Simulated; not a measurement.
CH$_{3}$ClGaI (`[CH3][Ga]([Cl])[I]`) at its PBE0-D4/def2-TZVP geometry, where that method's forces vanish. Total charge 0; spin multiplicity 1. I takes the def2 core potential.

```xyz
7

C     0.8563   -0.3556   -0.4606
Ga   -0.7962    0.2787    0.3540
Cl   -2.7166   -0.3605   -0.3500
I    -0.8644    1.8574    2.2674
H     1.4931    0.4955   -0.7057
H     1.3884   -0.9852    0.2552
H     0.6394   -0.9304   -1.3602
```

Task: What forces (eV/Å) does r2SCAN-D4/def2-TZVPP give on these atoms in the Gaussian-basis code of the program? (Estimate.)

Result: Computed: 
```
C1  -0.008 -0.004 -0.011
Ga2  0.015  0.000  0.000
Cl3  0.008 -0.005 -0.005
I4   0.004 -0.001 -0.001
H5  -0.012 -0.019  0.009
H6  -0.010  0.016 -0.014
H7   0.004  0.013  0.022
```

Wall-clock times of runs on this molecule (7 atoms): PBE0-D4/def2-TZVPP single point, 11 s; PBE0-D4/def2-TZVP vibrational analysis, 4.1 min. They ran on 2 threads (processor not recorded). The program was a development build.
